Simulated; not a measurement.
Born–Oppenheimer molecular dynamics of ClFH9NSi2 (14 atoms, charge 0, multiplicity 1). It starts from a rough guess of a transition structure, not a stationary point.

Method: UKS B3LYP/STO-3G.

```json
{
  "ensemble": "NVE (velocity Verlet)",
  "time step": "0.5 fs",
  "steps asked": "150",
  "starting velocities drawn for": "100 K",
  "seed": "490093"
}
```

Frames 0.5 fs apart, positions in Å, forces in eV/Å.

Velocities at 40.0 fs (Å/ps):

```
Si -2.53 1.16 -5.71
Cl -0.97 0.06 1.86
H 25.62 5.65 -21.71
H -13.45 -1.66 2.07
Si 3.22 1.06 -1.51
H -9.19 54.08 -50.68
F 0.84 -1.78 3.94
H 9.13 -8.37 -48.03
N 3.43 -4.92 8.67
H -24.96 4.12 -4.66
H -7.28 -24.06 4.82
H -10.48 9.07 -5.66
H -28.02 -30.00 31.81
H 9.70 29.05 32.86
```

```xyz
14
Properties=species:S:1:pos:R:3:forces:R:3 time_fs=40.0 energy_less_start_eV=-0.858 T=647
Si -0.407 -0.225 -1.154 -1.84 -1.18 -1.83
Cl 0.706 -1.858 -0.036 0.89 -1.10 -0.83
H -0.440 -1.168 -2.325 0.46 0.48 0.80
H -1.853 0.073 -1.198 0.22 -0.09 -0.50
Si 0.665 1.608 -1.828 -0.15 1.01 -0.70
H -0.518 -0.177 1.435 0.04 0.00 -0.17
F -0.661 0.396 0.478 0.10 0.73 1.61
H 0.315 -1.749 1.707 -0.34 2.09 0.96
N -0.147 -0.931 2.367 0.13 -2.30 2.23
H 1.121 2.417 -0.729 0.07 0.05 0.17
H -0.421 2.369 -2.467 0.69 -0.12 0.07
H 1.785 1.500 -2.750 -0.28 -0.16 0.10
H -0.847 -1.470 3.015 0.80 1.33 -0.97
H 0.582 -0.482 3.034 -0.79 -0.75 -0.96
14
Properties=species:S:1:pos:R:3:forces:R:3 time_fs=40.5 energy_less_start_eV=-0.743 T=575
Si -0.408 -0.225 -1.157 -1.78 -1.27 -1.94
Cl 0.705 -1.858 -0.035 0.87 -1.06 -1.01
H -0.426 -1.165 -2.335 0.40 0.52 0.87
H -1.860 0.072 -1.198 0.35 -0.14 -0.47
Si 0.666 1.608 -1.829 -0.27 0.90 -0.64
H -0.523 -0.150 1.409 0.24 -0.69 0.75
F -0.661 0.396 0.480 -0.05 1.19 0.99
H 0.319 -1.751 1.684 -0.48 2.30 1.46
N -0.145 -0.933 2.372 -0.08 -2.16 2.25
H 1.109 2.419 -0.731 0.14 0.12 0.25
H -0.423 2.356 -2.465 0.62 -0.05 0.01
H 1.779 1.504 -2.753 -0.18 -0.17 0.05
H -0.860 -1.483 3.030 1.34 1.62 -1.35
H 0.585 -0.468 3.049 -1.10 -1.11 -1.24
14
Properties=species:S:1:pos:R:3:forces:R:3 time_fs=41.0 energy_less_start_eV=-0.603 T=486
Si -0.410 -0.224 -1.160 -1.69 -1.34 -2.01
Cl 0.705 -1.858 -0.034 0.84 -1.01 -1.18
H -0.412 -1.160 -2.343 0.33 0.53 0.91
H -1.865 0.071 -1.198 0.46 -0.17 -0.44
Si 0.668 1.609 -1.830 -0.38 0.79 -0.54
H -0.527 -0.125 1.385 0.42 -1.38 1.74
F -0.661 0.395 0.482 -0.21 1.72 0.21
H 0.322 -1.747 1.664 -0.57 2.37 1.87
N -0.144 -0.936 2.377 -0.28 -1.93 2.18
H 1.097 2.421 -0.732 0.19 0.17 0.32
H -0.425 2.344 -2.462 0.52 0.03 -0.06
H 1.773 1.508 -2.756 -0.07 -0.19 0.00
H -0.870 -1.493 3.041 1.70 1.77 -1.59
H 0.587 -0.457 3.061 -1.28 -1.37 -1.42
14
Properties=species:S:1:pos:R:3:forces:R:3 time_fs=41.5 energy_less_start_eV=-0.478 T=407
Si -0.411 -0.224 -1.163 -1.57 -1.36 -2.01
Cl 0.705 -1.858 -0.033 0.81 -0.95 -1.32
H -0.397 -1.154 -2.348 0.27 0.51 0.90
H -1.870 0.069 -1.200 0.53 -0.20 -0.41
Si 0.670 1.610 -1.831 -0.45 0.67 -0.42
H -0.530 -0.103 1.366 0.58 -2.02 2.72
F -0.660 0.394 0.484 -0.37 2.24 -0.64
H 0.324 -1.737 1.649 -0.60 2.33 2.18
N -0.142 -0.940 2.382 -0.45 -1.64 2.04
H 1.085 2.424 -0.733 0.24 0.21 0.36
H -0.425 2.332 -2.459 0.41 0.13 -0.13
H 1.767 1.511 -2.758 0.04 -0.20 -0.06
H -0.875 -1.498 3.049 1.91 1.82 -1.71
H 0.585 -0.449 3.070 -1.33 -1.53 -1.49
14
Properties=species:S:1:pos:R:3:forces:R:3 time_fs=42.0 energy_less_start_eV=-0.410 T=365
Si -0.413 -0.224 -1.167 -1.43 -1.36 -1.95
Cl 0.704 -1.858 -0.033 0.77 -0.89 -1.42
H -0.381 -1.147 -2.352 0.20 0.46 0.85
H -1.873 0.067 -1.203 0.58 -0.22 -0.38
Si 0.671 1.611 -1.832 -0.51 0.56 -0.27
H -0.531 -0.086 1.353 0.70 -2.52 3.52
F -0.660 0.394 0.486 -0.51 2.66 -1.39
H 0.324 -1.722 1.640 -0.59 2.18 2.35
N -0.140 -0.943 2.388 -0.61 -1.29 1.83
H 1.074 2.427 -0.733 0.28 0.23 0.37
H -0.424 2.320 -2.458 0.28 0.23 -0.22
H 1.761 1.514 -2.761 0.15 -0.21 -0.12
H -0.876 -1.499 3.053 1.97 1.75 -1.72
H 0.580 -0.445 3.075 -1.28 -1.59 -1.47
14
Properties=species:S:1:pos:R:3:forces:R:3 time_fs=42.5 energy_less_start_eV=-0.434 T=380
Si -0.415 -0.224 -1.170 -1.26 -1.31 -1.82
Cl 0.704 -1.858 -0.032 0.72 -0.83 -1.46
H -0.365 -1.139 -2.353 0.13 0.38 0.77
H -1.875 0.064 -1.207 0.59 -0.24 -0.36
Si 0.673 1.611 -1.833 -0.54 0.45 -0.10
H -0.531 -0.074 1.348 0.76 -2.79 3.96
F -0.660 0.394 0.488 -0.60 2.87 -1.83
H 0.323 -1.702 1.636 -0.52 1.93 2.37
N -0.139 -0.947 2.394 -0.74 -0.87 1.56
H 1.063 2.431 -0.732 0.30 0.24 0.36
H -0.422 2.309 -2.456 0.15 0.33 -0.31
H 1.755 1.517 -2.764 0.25 -0.21 -0.17
H -0.873 -1.496 3.052 1.87 1.58 -1.62
H 0.572 -0.445 3.077 -1.11 -1.54 -1.36
14
Properties=species:S:1:pos:R:3:forces:R:3 time_fs=43.0 energy_less_start_eV=-0.555 T=457
Si -0.417 -0.224 -1.174 -1.07 -1.22 -1.61
Cl 0.704 -1.859 -0.031 0.66 -0.76 -1.44
H -0.348 -1.129 -2.353 0.07 0.28 0.64
H -1.875 0.061 -1.211 0.56 -0.24 -0.35
Si 0.674 1.612 -1.833 -0.56 0.36 0.08
H -0.529 -0.070 1.353 0.73 -2.77 3.88
F -0.659 0.395 0.490 -0.61 2.81 -1.81
H 0.320 -1.677 1.637 -0.38 1.55 2.22
N -0.138 -0.951 2.400 -0.84 -0.39 1.23
H 1.054 2.436 -0.730 0.32 0.22 0.32
H -0.420 2.298 -2.455 0.02 0.44 -0.39
H 1.750 1.519 -2.768 0.33 -0.21 -0.21
H -0.865 -1.489 3.048 1.60 1.30 -1.41
H 0.561 -0.448 3.076 -0.83 -1.38 -1.15
14
Properties=species:S:1:pos:R:3:forces:R:3 time_fs=43.5 energy_less_start_eV=-0.737 T=571
Si -0.419 -0.224 -1.178 -0.87 -1.10 -1.33
Cl 0.704 -1.859 -0.031 0.61 -0.69 -1.37
H -0.332 -1.119 -2.351 0.02 0.15 0.48
H -1.875 0.057 -1.216 0.50 -0.24 -0.35
Si 0.675 1.613 -1.834 -0.55 0.30 0.25
H -0.526 -0.072 1.367 0.62 -2.47 3.32
F -0.659 0.396 0.491 -0.54 2.48 -1.35
H 0.317 -1.649 1.644 -0.17 1.05 1.87
N -0.136 -0.955 2.406 -0.92 0.20 0.82
H 1.045 2.441 -0.728 0.33 0.19 0.25
H -0.419 2.288 -2.455 -0.10 0.53 -0.46
H 1.746 1.520 -2.771 0.40 -0.20 -0.23
H -0.853 -1.478 3.040 1.13 0.90 -1.07
H 0.549 -0.455 3.072 -0.44 -1.09 -0.84
14
Properties=species:S:1:pos:R:3:forces:R:3 time_fs=44.0 energy_less_start_eV=-0.912 T=681
Si -0.421 -0.224 -1.182 -0.65 -0.94 -1.00
Cl 0.704 -1.860 -0.031 0.54 -0.62 -1.25
H -0.315 -1.109 -2.348 -0.03 0.01 0.30
H -1.873 0.053 -1.222 0.40 -0.23 -0.35
Si 0.677 1.614 -1.835 -0.54 0.25 0.41
H -0.521 -0.080 1.389 0.43 -1.98 2.42
F -0.659 0.397 0.493 -0.42 1.98 -0.60
H 0.313 -1.617 1.656 0.13 0.41 1.31
N -0.135 -0.959 2.413 -0.96 0.90 0.33
H 1.037 2.446 -0.724 0.33 0.14 0.17
H -0.417 2.280 -2.456 -0.19 0.61 -0.52
H 1.742 1.521 -2.776 0.44 -0.19 -0.23
H -0.839 -1.466 3.030 0.45 0.36 -0.58
H 0.535 -0.464 3.065 0.06 -0.69 -0.41
14
Properties=species:S:1:pos:R:3:forces:R:3 time_fs=44.5 energy_less_start_eV=-1.008 T=741
Si -0.423 -0.224 -1.186 -0.42 -0.76 -0.62
Cl 0.704 -1.860 -0.031 0.48 -0.55 -1.10
H -0.298 -1.099 -2.344 -0.06 -0.15 0.09
H -1.869 0.048 -1.230 0.28 -0.22 -0.36
Si 0.678 1.615 -1.836 -0.54 0.23 0.53
H -0.515 -0.093 1.417 0.21 -1.41 1.41
F -0.659 0.398 0.494 -0.28 1.43 0.22
H 0.310 -1.585 1.670 0.52 -0.36 0.56
N -0.134 -0.963 2.420 -0.96 1.71 -0.20
H 1.030 2.452 -0.721 0.32 0.09 0.07
H -0.416 2.273 -2.459 -0.24 0.67 -0.56
H 1.740 1.522 -2.781 0.46 -0.18 -0.21
H -0.823 -1.453 3.018 -0.43 -0.30 0.06
H 0.521 -0.475 3.058 0.66 -0.20 0.12
14
Properties=species:S:1:pos:R:3:forces:R:3 time_fs=45.0 energy_less_start_eV=-0.980 T=724
Si -0.426 -0.225 -1.190 -0.20 -0.55 -0.22
Cl 0.704 -1.861 -0.030 0.43 -0.49 -0.95
H -0.282 -1.089 -2.340 -0.09 -0.32 -0.12
H -1.866 0.042 -1.237 0.13 -0.20 -0.38
Si 0.679 1.616 -1.837 -0.53 0.24 0.61
H -0.508 -0.109 1.448 -0.02 -0.82 0.46
F -0.659 0.400 0.495 -0.14 0.89 0.93
H 0.307 -1.554 1.686 0.98 -1.21 -0.34
N -0.134 -0.967 2.426 -0.92 2.58 -0.73
H 1.023 2.458 -0.717 0.32 0.03 -0.04
H -0.415 2.268 -2.463 -0.27 0.70 -0.57
H 1.739 1.522 -2.786 0.45 -0.16 -0.17
H -0.808 -1.441 3.006 -1.44 -1.04 0.80
H 0.509 -0.487 3.051 1.29 0.35 0.72
14
Properties=species:S:1:pos:R:3:forces:R:3 time_fs=45.5 energy_less_start_eV=-0.846 T=640
Si -0.428 -0.225 -1.194 0.02 -0.34 0.19
Cl 0.704 -1.861 -0.030 0.39 -0.43 -0.79
H -0.265 -1.080 -2.336 -0.11 -0.48 -0.32
H -1.862 0.036 -1.246 -0.03 -0.18 -0.39
Si 0.680 1.617 -1.838 -0.54 0.28 0.64
H -0.501 -0.127 1.481 -0.24 -0.28 -0.35
F -0.659 0.402 0.497 -0.02 0.42 1.47
H 0.308 -1.526 1.701 1.46 -2.05 -1.28
N -0.133 -0.970 2.433 -0.88 3.40 -1.14
H 1.017 2.464 -0.713 0.31 -0.04 -0.14
H -0.415 2.265 -2.468 -0.25 0.71 -0.56
H 1.739 1.522 -2.792 0.42 -0.14 -0.11
H -0.797 -1.431 2.997 -2.40 -1.74 1.50
H 0.500 -0.497 3.046 1.87 0.86 1.29
```

Of the whole run (75 fs, mean temperature of the second half 513 K): The conserved energy stayed within 1.1 meV per atom of its start (net change -0.43 meV per atom), so the integration is sound. The system heated up, since it started high on the potential surface and ran downhill. A run of 0.075 ps of so small a system gives no equilibrium averages. The orbitals stay closed-shell, which can raise the energy where a bond breaks towards radicals; this wasn't checked here. Limits of this set-up: minimal basis.

Time of the run: 13 min on 1 thread of Arm Neoverse V1, with other jobs on the host, peak memory 0.18 GiB.
